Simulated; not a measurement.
Np+, configuration [Hg] 5f4.25 6p5.75 6d1 7s1 (fractional occupations, a model configuration).

All-electron calculation, scalar-relativistic Kohn-Sham, PBE, spin-polarised, spherical densities, point nucleus; open shells are filled with parallel spins first (spin-orbit coupling, left out, can overturn this in heavy ions). Program: a radial shooting solver on a logarithmic mesh with Libxc functionals.

Energy parts (eV):
total: -782790.96
kinetic: 926302.67
electron-nucleus: -1986199.71
Hartree: 290200.17
exchange-correlation: -13094.08

Orbitals (lengths in bohr, moments of r in powers of bohr; r(90%) holds 90 % of the orbital's charge):
orbital,occ.,eigenvalue (eV),r(90%),<r>,<r^4>,<r^2>
1s up,1,-119235.7,0.0249,0.01341,1.841e-07,0.0002532
1s down,1,-119235.7,0.0249,0.01341,1.841e-07,0.0002532
2s up,1,-22391.38,0.0881,0.05633,0.00002509,0.003780
2s down,1,-22391.35,0.0881,0.05633,0.00002509,0.003780
2p up,3,-18517.12,0.0862,0.05269,0.00002317,0.003405
2p down,3,-18517.09,0.0862,0.05269,0.00002317,0.003405
3s up,1,-5678.574,0.214,0.1454,0.0008850,0.02422
3s down,1,-5678.168,0.214,0.1454,0.0008849,0.02422
3p up,3,-4606.698,0.224,0.1500,0.001067,0.02611
3p down,3,-4606.273,0.224,0.1500,0.001067,0.02611
3d up,5,-3696.210,0.211,0.1365,0.0008249,0.02177
3d down,5,-3695.874,0.211,0.1365,0.0008247,0.02176
4s up,1,-1461.514,0.450,0.3145,0.01779,0.1116
4s down,1,-1461.230,0.450,0.3145,0.01779,0.1116
4p up,3,-1111.745,0.490,0.3394,0.02490,0.1308
4p down,3,-1111.506,0.490,0.3394,0.02489,0.1307
4d up,5,-766.3384,0.520,0.3520,0.03121,0.1425
4d down,5,-766.0756,0.520,0.3520,0.03118,0.1425
4f up,7,-402.2267,0.538,0.3474,0.03542,0.1411
4f down,7,-401.8195,0.537,0.3473,0.03533,0.1410
5s up,1,-331.9044,0.921,0.6532,0.3182,0.4767
5s down,1,-330.5353,0.919,0.6520,0.3157,0.4749
5p up,3,-223.5124,1.05,0.7365,0.5283,0.6085
5p down,3,-221.6928,1.04,0.7347,0.5230,0.6055
5d up,5,-111.0995,1.26,0.8634,1.082,0.8464
5d down,5,-108.7845,1.25,0.8605,1.069,0.8409
5f up,4.25,-11.0999,2.27,1.400,13.46,2.430
5f down,0,-8.3985,2.33,1.419,15.21,2.525
6s up,1,-56.9126,2.04,1.436,7.615,2.304
6s down,1,-54.1060,2.05,1.440,7.723,2.318
6p up,3,-30.9220,2.56,1.777,18.85,3.550
6p down,2.75,-28.3887,2.58,1.788,19.46,3.598
6d up,1,-8.5489,4.37,2.866,156.6,9.535
6d down,0,-6.5430,4.50,2.942,178.3,10.08
7s up,1,-9.9903,5.22,3.636,321.4,14.79
7s down,0,-8.1992,5.29,3.685,341.9,15.20
7p up,0,-5.7019,7.06,4.884,1058,26.74

The highest occupied level is 6d up at -8.549 eV. The density falls to 0.001 e/bohr^3 at r = 4.70 bohr. Spin moment in Bohr magnetons: 6.5. Summed over all electrons, <r^2> = 77.71 bohr^2, which gives a Langevin (diamagnetic) susceptibility term of -61.5 x 10^-6 cm^3/mol.

The run behind this took 0.39 s on one thread (processor not recorded).
